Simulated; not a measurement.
System: C4H7BO, net charge 0, singlet state. SMILES: C=CB(C=C)O

Atoms: C1, C2, B3, O4, C5, C6, H7, H8, H9, H10, H11, H12, H13. Bonds: C1-C2, C1-H7, C1-H8, C2-B3, C2-H9, B3-O4, B3-C5, O4-H10, C5-C6, C5-H11, C6-H12, C6-H13.

Optimised bond lengths (Å) and angles (degrees) at several levels: HF/def2-TZVP with the program; SVWN5/def2-TZVP with the program; PBE/def2-TZVP with the program; r2SCAN/def2-TZVP with the program; B3LYP-D3(BJ)/def2-TZVP with the program; PBE0/def2-TZVP with the program; wB97X-V/def2-TZVP with the program.

```csv
coordinate,HF/def2-TZVP,SVWN5/def2-TZVP,PBE/def2-TZVP,r2SCAN/def2-TZVP,B3LYP-D3(BJ)/def2-TZVP,PBE0/def2-TZVP,wB97X-V/def2-TZVP
C1-C2,1.323,1.334,1.344,1.337,___,1.333,1.334
C1-H7,1.076,1.096,1.094,1.087,___,1.086,1.088
C1-H8,1.075,1.097,1.094,1.086,___,1.086,1.087
C2-B3,1.568,1.545,1.562,1.556,1.557,1.557,1.564
C2-H9,1.079,1.099,1.097,1.090,___,1.089,1.090
B3-O4,1.355,1.360,1.377,1.369,___,1.364,1.369
B3-C5,1.578,1.553,1.570,1.565,1.565,1.566,1.573
O4-H10,0.940,0.976,0.972,0.964,0.962,0.960,0.962
C2-C1-H7,122.4,123.0,122.6,122.7,122.6,122.6,122.5
C2-C1-H8,121.2,120.0,120.9,120.7,120.9,120.8,120.8
```

Some entries are withheld; supply them.


- C1-C2, B3LYP-D3(BJ)/def2-TZVP: 1.335
- C1-H7, B3LYP-D3(BJ)/def2-TZVP: 1.085
- C1-H8, B3LYP-D3(BJ)/def2-TZVP: 1.084
- C2-H9, B3LYP-D3(BJ)/def2-TZVP: 1.088
- B3-O4, B3LYP-D3(BJ)/def2-TZVP: 1.368
